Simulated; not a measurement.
Results of a calculation; reference values are marked as such.
All-electron atom: Nb24+ in [Ne] 3s2 3p5 (the NIST ground configuration). Level of theory: scalar-relativistic Kohn-Sham, PW91, spin-polarised, spherical densities, finite nucleus; open shells are filled with parallel spins first (spin-orbit coupling, left out, can overturn this in heavy ions); Fermi nuclear charge, rms radius 4.324 fm (a radial shooting solver on a logarithmic mesh with Libxc functionals).

Normalised radial functions P(r) = r R(r), r in bohr:

r,3s up,3p up
0.002384,0.1976,0.0066
0.002958,0.2368,0.0097
0.003701,0.2838,0.0145
0.004593,0.3352,0.0215
0.005747,0.3940,0.0320
0.007132,0.4544,0.0470
0.008923,0.5173,0.0696
0.01116,0.5747,0.1024
0.01385,0.6166,0.1470
0.01733,0.6337,0.2112
0.02151,0.6102,0.2947
0.02691,0.5265,0.4074
0.0334,0.3728,0.5419
0.04179,0.1283,0.7024
0.05186,-0.1822,0.8617
0.06489,-0.5457,0.9991
0.08118,-0.8758,1.0566
0.1007,-1.0568,0.9740
0.126,-0.9812,0.6849
0.1564,-0.5793,0.1883
0.1957,0.1452,-0.4977
0.2429,0.9612,-1.1766
0.3039,1.6260,-1.6774
0.3771,1.8308,-1.7818
0.4718,1.5363,-1.4718
0.5903,0.9560,-0.9275
0.7326,0.4429,-0.4444
0.9166,0.1367,-0.1450
1.138,0.0279,-0.0319

3s up: eigenvalue -1306.1 eV, 2 radial nodes at r = 0.0459, 0.188 bohr, <r> = 0.395 bohr, 90 % of the charge inside 0.574 bohr. 3p up: eigenvalue -1217.6 eV, 1 radial node at r = 0.167 bohr, <r> = 0.385 bohr, 90 % of the charge inside 0.571 bohr.

Run time: the run behind this took 0.1 s of wall time on one thread (processor not recorded).
